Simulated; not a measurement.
Species: Mc I. Configuration: [Rn] 5f14 6d10 7s2 7p3 (a chosen configuration; the ground configuration is not known). Calculated with a radial shooting solver on a logarithmic mesh with Libxc functionals: non-relativistic Kohn-Sham, LDA (Slater exchange, Perdew-Wang correlation), spin-polarised, spherical densities, point nucleus; open shells are filled with parallel spins first (spin-orbit coupling, left out, can overturn this in heavy ions); relativity is left out, which matters for an element this heavy.

X-ray form factor f0, the Fourier transform of the density (f0(0) = 115):

| sin(theta)/lambda (1/angstrom) | f0 (electrons) |
|---|---|
| 0.05 | 113.180 |
| 0.1 | 108.694 |
| 0.15 | 103.218 |
| 0.2 | 97.684 |
| 0.25 | 92.337 |
| 0.3 | 87.216 |
| 0.4 | 77.833 |
| 0.5 | 69.854 |
| 0.6 | 63.220 |
| 0.8 | 52.751 |
| 1 | 44.674 |
| 1.25 | 37.243 |
| 1.5 | 32.050 |
| 2 | 24.421 |

The calculation behind this needed 0.39 s of wall time on one thread of Arm Neoverse V1. The host was shared with other jobs, which can slow a run.
